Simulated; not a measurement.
Species: Am I. Configuration: [Hg] 5f7 6p4 7s2 7p2 (not the ground configuration).

All-electron calculation, scalar-relativistic Kohn-Sham, BLYP, spin-polarised, spherical densities, finite nucleus; open shells are filled with parallel spins first (spin-orbit coupling, left out, can overturn this in heavy ions); Fermi nuclear charge, rms radius 5.9048 fm. Program: a radial shooting solver on a logarithmic mesh with Libxc functionals.

Energy parts (eV):
part                       energy
total                  -826298.90
kinetic                 983894.65
electron-nucleus      -2101988.69
Hartree                 305439.34
exchange-correlation    -13644.21

Orbitals (lengths in bohr, moments of r in powers of bohr; <r^-3> diverges for s and p1/2):
1s up: occ. 1; eigenvalue (eV) -125419.7; <r> 0.01301
1s down: occ. 1; eigenvalue (eV) -125419.6; <r> 0.01301
2s up: occ. 1; eigenvalue (eV) -23751.82; <r> 0.05460
2s down: occ. 1; eigenvalue (eV) -23751.75; <r> 0.05459
2p up: occ. 3; eigenvalue (eV) -19521.36; <r^-3> 54520; <r> 0.05131
2p down: occ. 3; eigenvalue (eV) -19521.27; <r^-3> 54520; <r> 0.05131
3s up: occ. 1; eigenvalue (eV) -6065.442; <r> 0.1409
3s down: occ. 1; eigenvalue (eV) -6064.619; <r> 0.1409
3p up: occ. 3; eigenvalue (eV) -4899.599; <r^-3> 13390; <r> 0.1459
3p down: occ. 3; eigenvalue (eV) -4898.733; <r^-3> 13390; <r> 0.1459
3d up: occ. 5; eigenvalue (eV) -3933.930; <r^-3> 1444; <r> 0.1329
3d down: occ. 5; eigenvalue (eV) -3933.242; <r^-3> 1445; <r> 0.1329
4s up: occ. 1; eigenvalue (eV) -1580.131; <r> 0.3041
4s down: occ. 1; eigenvalue (eV) -1579.534; <r> 0.3041
4p up: occ. 3; eigenvalue (eV) -1199.561; <r^-3> 3582; <r> 0.3288
4p down: occ. 3; eigenvalue (eV) -1199.044; <r^-3> 3580; <r> 0.3288
4d up: occ. 5; eigenvalue (eV) -832.6826; <r^-3> 354.4; <r> 0.3406
4d down: occ. 5; eigenvalue (eV) -832.1139; <r^-3> 354.3; <r> 0.3405
4f up: occ. 7; eigenvalue (eV) -450.1925; <r^-3> 80.31; <r> 0.3339
4f down: occ. 7; eigenvalue (eV) -449.3482; <r^-3> 80.31; <r> 0.3338
5s up: occ. 1; eigenvalue (eV) -362.8128; <r> 0.6271
5s down: occ. 1; eigenvalue (eV) -360.1384; <r> 0.6254
5p up: occ. 3; eigenvalue (eV) -243.5101; <r^-3> 875.0; <r> 0.7079
5p down: occ. 3; eigenvalue (eV) -240.1072; <r^-3> 884.3; <r> 0.7053
5d up: occ. 5; eigenvalue (eV) -122.3018; <r^-3> 71.16; <r> 0.8263
5d down: occ. 5; eigenvalue (eV) -118.1383; <r^-3> 72.28; <r> 0.8221
6s up: occ. 1; eigenvalue (eV) -61.9252; <r> 1.367
6s down: occ. 1; eigenvalue (eV) -56.9381; <r> 1.379
6p up: occ. 3; eigenvalue (eV) -32.8127; <r^-3> 147.4; <r> 1.672
6p down: occ. 1; eigenvalue (eV) -28.6875; <r^-3> 137.3; <r> 1.716
5f up: occ. 7; eigenvalue (eV) -13.4118; <r^-3> 7.729; <r> 1.251
5f down: occ. 0; eigenvalue (eV) -8.7541; <r^-3> 7.589; <r> 1.292
7s up: occ. 1; eigenvalue (eV) -7.6033; <r> 3.423
6d up: occ. 0; eigenvalue (eV) -6.9352; <r^-3> 6.442; <r> 2.562
7s down: occ. 1; eigenvalue (eV) -6.4603; <r> 3.517
6d down: occ. 0; eigenvalue (eV) -4.9045; <r^-3> 5.053; <r> 2.764
7p up: occ. 2; eigenvalue (eV) -2.8359; <r^-3> 14.64; <r> 4.755
7p down: occ. 0; eigenvalue (eV) -1.9680; <r^-3> 13.05; <r> 5.130

The highest occupied level is 7p up at -2.836 eV. The configuration is held as typed, so some empty levels lie below it. The electron density at the nucleus is 8.757e+06 e/bohr^3 (large components only). Spin moment in Bohr magnetons: 11. The spin density at the nucleus is -26.03 e/bohr^3 (1s -3.97, 2s -1.27, 3s -18.53, 4s 20.16, 5s -76.82, 6s 37.22, 7s 17.18).

The calculation behind this took 0.48 s of wall time on one thread (processor not recorded).
